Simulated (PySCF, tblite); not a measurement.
Species: C₂H₈O₃S₂Si₂.
Z-matrix (Å and degrees, GFN2-xTB geometry), rows numbered from 1:
```
O 
Si  1  1.6108
O   2  1.6024  1  109.35
Si  3  1.6410  2  149.01  1    14.05
S   2  2.1421  1  111.82  3   120.03
C   5  1.8461  2   96.28  1   173.04
O   6  1.3836  5  114.91  2   -60.68
C   7  1.3841  6  117.16  5    82.00
S   8  1.8452  7  114.84  6   -82.32
H   1  0.9540  2  120.78  3  -179.73
H   4  1.4566  3  107.76  2   -49.19
H   4  1.4614  3  100.71  2  -168.98
H   4  1.4603  3  106.61  2    72.56
H   6  1.0966  5  107.02  2    64.39
H   6  1.0897  5  105.10  2  -177.96
H   8  1.0895  7  106.91  6   161.51
H   8  1.0964  7  112.04  6    40.12
```

Method used: PBE0/pcSseg-1 in PySCF (dipole) on a GFN2-xTB geometry, gas phase.

Masses are those of the commonest isotopes; rigid-rotor values at the optimised geometry. The values belong to one conformer with, in the numbering `[OH:1][Si:2]1([O:3][SiH3:4])[S:5][CH2:6][O:7][CH2:8][S:9]1`, H–O1–Si2–O3 180°, O1–Si2–O3–Si4 14°, O1–Si2–S5–C6 173°, Si2–S5–C6–O7 -61°, S5–C6–O7–C8 82°, C6–O7–C8–S9 -82°.

Question: What are A, B and C (MHz)?

Answer: Ia = 438.69, Ib = 766.66, Ic = 803.77 u·Å²; 505379 MHz·u·Å²/I gives A = 1152, B = 659.2, C = 628.8 MHz.

Question: Classify the top.

Answer: An asymmetric top; Ray's κ = -0.884.

Question: What does the inertial defect say?

Answer: Not planar: Δ = Ic − Ia − Ib = -401.58 u·Å². For a rigid frame Δ = −2 Σ m c², so Σ m c² = 200.79 u·Å² lies off the ab plane: 25.16 from hydrogen and 175.63 from heavier atoms. The atom farthest from that plane is 2.88 Å away.

Question: List the rotational levels J(Ka,Kc) to J = 2 (MHz).

Answer: Above 0(0,0):
J = 1: 1(0,1) 1288, 1(1,1) 1781, 1(1,0) 1811
J = 2: 2(0,2) 3863, 2(1,2) 4326, 2(1,1) 4418, 2(2,1) 5896, 2(2,0) 5897
Those of J = 1 are B + C, A + C and A + B.

Question: Predict some low-J microwave lines.

Answer: The dipole components are |μa| = 1.10 D, |μb| = 0.31 D, |μc| = 1.26 D. The squared components, which scale the intensities, stand as 0.75 : 0.06 : 1.00 (a : b : c). Some lines, for components of 0.1 D or more:

| type | branch | J(Ka,Kc) | MHz | lower level (cm⁻¹) |
| --- | --- | --- | --- | --- |
| c | Q | 2(1,2) ← 2(0,2) | 464 | 0.129 |
| b | Q | 3(2,1) ← 3(1,2) | 1440 | 0.278 |
| c | Q | 2(2,1) ← 2(1,1) | 1478 | 0.147 |
| b | Q | 2(2,0) ← 2(1,1) | 1480 | 0.147 |
| c | R | 1(1,0) ← 0(0,0) | 1811 | 0.000 |
| b | R | 2(0,2) ← 1(1,1) | 2082 | 0.059 |
| c | Q | 3(3,1) ← 3(2,1) | 2534 | 0.326 |
| a | R | 2(1,2) ← 1(1,1) | 2545 | 0.059 |
| b | R | 2(1,2) ← 1(0,1) | 3038 | 0.043 |
| a | R | 3(1,3) ← 2(1,2) | 3817 | 0.144 |
| a | R | 3(0,3) ← 2(0,2) | 3858 | 0.129 |
| a | R | 3(2,1) ← 2(2,0) | 3869 | 0.197 |
| a | R | 3(1,2) ← 2(1,1) | 3909 | 0.147 |
| b | R | 2(2,1) ← 1(1,0) | 4085 | 0.060 |
| c | R | 2(2,0) ← 1(1,0) | 4086 | 0.060 |
| b | R | 2(2,0) ← 1(1,1) | 4117 | 0.059 |
| c | R | 3(1,2) ← 2(0,2) | 4464 | 0.129 |
| b | R | 3(2,2) ← 2(1,1) | 5342 | 0.147 |
| b | R | 3(2,1) ← 2(1,2) | 5440 | 0.144 |
| c | R | 3(3,0) ← 2(2,0) | 6404 | 0.197 |
| c | R | 3(3,1) ← 2(2,1) | 6405 | 0.197 |

Question: Estimate the classical rotational partition function at 25 K, 50 K and 298.15 K.

Answer: Point group C1, symmetry number σ = 1; q = (√π/σ)·√((kT/h)³/(ABC)), k/h = 20836.6 MHz/K: 30500 at 25 K, 86300 at 50 K, 1260000 at 298.15 K.

Its lowest GFN2-xTB frequency is 14 cm⁻¹, too small to tell a flat minimum from a shallow saddle. No vibrational averaging or centrifugal distortion is included, and the geometry carries the error of its method. A rigid rotor knows nothing of internal rotation, which can split or shift real lines.

Wall times with 17 atoms in the input: PBE0/pcSseg-1 NMR shielding in PySCF, 38 s, on one thread of AMD EPYC 9R45. Time covers all that its run computed. The hosts were shared, so the times are rough.
